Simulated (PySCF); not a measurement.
Structure problem from calculated spectra and properties.

Elements present: C, F and H. Monoisotopic mass: 166.0406 u.

| Property | Result |
| --- | --- |
| 13C NMR | chemical shifts (computed TMS as zero) by class: 146.0 (1 C), 138.2 (1 C), 135.5 (1 C), 135.1 (1 C), 115.0 (1 C), 73.0 (1 C), 25.6 (1 C) ppm [GIAO HF/pcSseg-2] |
| 1H NMR | chemical shifts (computed TMS as zero) by class: 7.08 (1 H), 6.27 (1 H), 6.23 (1 H), 5.25 (1 H), 2.68 (1 H), 2.57 (1 H) ppm [GIAO HF/pcSseg-2] |
| Triplet | lowest triplet excitation (Tamm–Dancoff): 4.41 eV [TDA wB97X-D/def2-SVPD] |
| Polarisability | 81.2 au [wB97X-D/def2-SVPD] |
| UV, first state | lowest singlet excitation: 6.37 eV (195 nm, f = 0.028) [TDDFT wB97X-D/def2-SVPD] |
| NMR, other nuclei | isotropic shieldings of nuclei other than C and H, by class: 296 (3 F), 394 (1 F) ppm [GIAO HF/pcSseg-2] |
| UV, strongest line | among the 10 lowest singlet transitions: S6 at 7.75 eV (160 nm, f = 0.420) [TDDFT wB97X-D/def2-SVPD] |
| Rotational structure | rotational constants A, B, C: 1.834, 0.894, 0.694 GHz [PBE0-D3(BJ)/def2-SVP] |
| Couplings | largest of the computed one-bond spin–spin couplings (means over like bonds): 19F–13C -337.1 (×3), 19F–13C -224.2, 13C–1H +172.3, 13C–1H +169.8, 13C–1H +169.2, 13C–1H +159.5, 13C–1H +133.8, 13C–1H +133.1 Hz [B3LYP/pcJ-1, spin–dipole term left out for some pairs] |
| Dipole | 4.39 D [wB97X-D/def2-SVPD] |

Electronic properties: PySCF, gas phase, density fitting. Levels stand in brackets. NMR shifts are as computed; neighbouring signals can stand in another order in a measured spectrum. Isolated species at its PBE0-D3(BJ)/def2-SVP geometry, gas phase. NMR classes are plain means over equivalent atoms (diastereotopic ones count apart unless rotation or inversion swaps them), as if these changed places fast.

Question: Which formula fits the mass and the elements?

Answer: C7H6F4 (calculated 166.0406). No other formula that holds each of these elements comes within 0.0003 u with a fitting electron parity and a possible valence count.

Question: Propose a structure and show how it fits.

Answer: Numbering: `[F:1][C@@H:2]1[CH:3]=[CH:4][CH2:5][CH:6]=[C:7]1[C:8]([F:9])([F:10])[F:11]`. Its formula, C7H6F4, gives 3 degrees of unsaturation: 1 ring and 2 π bonds in the structure found. 7 carbons fall into 7 classes; from least to most shielded: alkene CH carbon [C6] (146.0 ppm), alkene CH carbon [C4] (138.2 ppm), fully substituted alkene carbon [C7] (135.5 ppm), alkene CH carbon [C3] (135.1 ppm), CF3 carbon [C8] (115.0 ppm), sp3 C–F carbon [C2] (73.0 ppm), allylic carbon [C5] (25.6 ppm). Hydrogen classes from least to most shielded: 1 H on an alkene CH carbon, C6 (7.08 ppm), 1 H on an alkene CH carbon, C4 (6.27 ppm), 1 H on an alkene CH carbon, C3 (6.23 ppm), 1 H on an sp3 C–F carbon, C2 (5.25 ppm), 1 H on an allylic carbon, C5 (2.68 ppm), 1 H on an allylic carbon, C5 (2.57 ppm). The other shieldings belong to: 296 ppm, fluorine of a CF3 group [F9/F10/F11]; 394 ppm, alkyl fluorine [F1]. The couplings run between: -337.1 Hz, fluorine of a CF3 group [F9] and CF3 carbon [C8] (with 2 like pairs); -224.2 Hz, alkyl fluorine [F1] and sp3 C–F carbon [C2]; +172.3 Hz, alkene CH carbon [C3] and its hydrogen; +169.8 Hz, alkene CH carbon [C6] and its hydrogen; +169.2 Hz, alkene CH carbon [C4] and its hydrogen; +159.5 Hz, sp3 C–F carbon [C2] and its hydrogen; +133.8 Hz, allylic carbon [C5] and its hydrogen; +133.1 Hz, allylic carbon [C5] and its hydrogen. The optimised geometry has point group C1 and is an asymmetric top. Structure: `F[C@@H]1C=CCC=C1C(F)(F)F`. Computed isomers that give other values at the same levels: `F[C@@H]1C=C(C(F)(F)F)[C@@H]2C[C@H]12` (13C chemical shifts (computed TMS as zero) by class: 155.1 (1 C), 141.9 (1 C), 113.9 (1 C), 89.0 (1 C), 16.8 (1 C), 16.3 (1 C), 12.7 (1 C) ppm); `F[C@@H]1C=C(C(F)(F)F)[C@H]2C[C@@H]12` (13C chemical shifts (computed TMS as zero) by class: 158.9 (1 C), 141.4 (1 C), 114.1 (1 C), 87.4 (1 C), 20.8 (1 C), 20.0 (1 C), 15.8 (1 C) ppm); `FC(F)(F)[C@]12[C@@H]3C[C@@]1(F)C[C@@H]32` (smallest rotational constant: 0.876 GHz; this holds for the one conformer computed). The assignments are read from this structure; whether some other isomer fits the data as well wasn't checked. The mirror image fits equally.

Conformer computed: `[F:1][C@@H:2]1[CH:3]=[CH:4][CH2:5][CH:6]=[C:7]1[C:8]([F:9])([F:10])[F:11]`: C6–C7–C8–F9 -111°.

One-bond C–F couplings are unscaled; at this level they come out some 30 % too large in size.

Wall times with 17 atoms in the input: TDDFT wB97X-D/def2-SVPD, 40 s on 2 threads; HF/pcSseg-2 NMR shielding (3 runs), 48 to 60 s each on 2 threads; B3LYP/pcJ-1 indirect spin-spin coupling, 66 s on 2 threads; PBE0-D3(BJ)/def2-SVP geometry optimisation (2 runs), 93 s to 7.1 min each on 1 to 2 threads. They ran on various Intel Xeon processors (where recorded). Each time covers all that its run computed. Some hosts were shared with other jobs, which can slow a run.
